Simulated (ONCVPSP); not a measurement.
**W: ONCV pseudisation with PBEsol, scalar-relativistic reference atom.**

Input for ONCVPSP 4.0.1:

```
# ATOM AND REFERENCE CONFIGURATION
# atsym  z   nc   nv     iexc    psfile
  W 74.00   12    2  -116133      upf
#
#   n    l    f
    1    0    2.00
    2    0    2.00
    2    1    6.00
    3    0    2.00
    3    1    6.00
    3    2   10.00
    4    0    2.00
    4    1    6.00
    4    2   10.00
    4    3   14.00
    5    0    2.00
    5    1    6.00
    5    2    5.00
    6    0    1.00
#
# PSEUDOPOTENTIAL AND OPTIMIZATION
# lmax
    2
#
#   l,   rc,      ep,       ncon, nbas, qcut
    0    2.05    0.00    5    9    3.60
    1    2.75    0.11    5    8    3.10
    2    2.05    0.00    4    9    7.70
#
# LOCAL POTENTIAL
# lloc, lpopt,  rc(5),   dvloc0
    2    5    2.05    0.00
#
# VANDERBILT-KLEINMAN-BYLANDER PROJECTORs
# l, nproj, debl
    0    2    2.30
    1    1    0.50
    2    0    0.70
#
# MODEL CORE CHARGE
# icmod, fcfact, rcfact
    3    1.75    1.45
#
# LOG DERIVATIVE ANALYSIS
# epsh1, epsh2, depsh
   -2.00    5.00    0.02
#
# OUTPUT GRID
# rlmax, drl
    6.00    0.01
#
# TEST CONFIGURATIONS
# ncnf
    4
# nvcnf
#   n    l    f
    2
    5    2    4.00
    6    0    2.00
#
    2
    5    2    4.00
    6    0    1.00
#
    2
    5    2    4.00
    6    0    0.00
#
    3
    5    2    4.00
    6    0    0.00
    6    1    2.00
#
```

Command:

```bash
oncvpsp.x < W.dat > W.out
```

The program printed (shortened: citation, most of the input echo, consistency checks and plot data are left out):

```
ONCVPSP  (Optimized Norm-Conservinng Vanderbilt PSeudopotential)
scalar-relativistic version 4.0.1

#   n    l    f        energy (Ha)
    1    0    2.00    -2.5530008E+03
    2    0    2.00    -4.4059048E+02
    2    1    6.00    -3.8532305E+02
    3    0    2.00    -1.0140720E+02
    3    1    6.00    -8.5043982E+01
    3    2   10.00    -6.6223689E+01
    4    0    2.00    -2.0850770E+01
    4    1    6.00    -1.5483331E+01
    4    2   10.00    -8.6836068E+00
    4    3   14.00    -1.1490326E+00
    5    0    2.00    -2.8359473E+00
    5    1    6.00    -1.5221166E+00
    5    2    5.00    -1.2282179E-01
    6    0    1.00    -1.9023287E-01

Reference configufation results
  iterations    30
  all-electron total energy (Ha)   -1.61377101D+04

Begin loop to  construct optimized pseudo wave functions
and semi-local pseudopoentials for all angular momenta

   Wellstate for l =  0  n =  8
     eigenvalue =   2.1098
     asymptotic potential =   2.6098
     half-point radius =  4.3429

Calculating optimized projector #   1

 for l=   0

    Fraction of norm inside rc  0.127605
    Optimizing pswf for qcut=   3.60 a_B^-1,  ecut=   6.47 Ha

optimize: ERROR ps0norm > uunorm, code will stop
```

The run stopped because the continuity conditions at rc already need more norm inside rc than the all-electron wave has, so norm conservation cannot be met.

The run took about 0.6 s on one core of a shared server CPU.
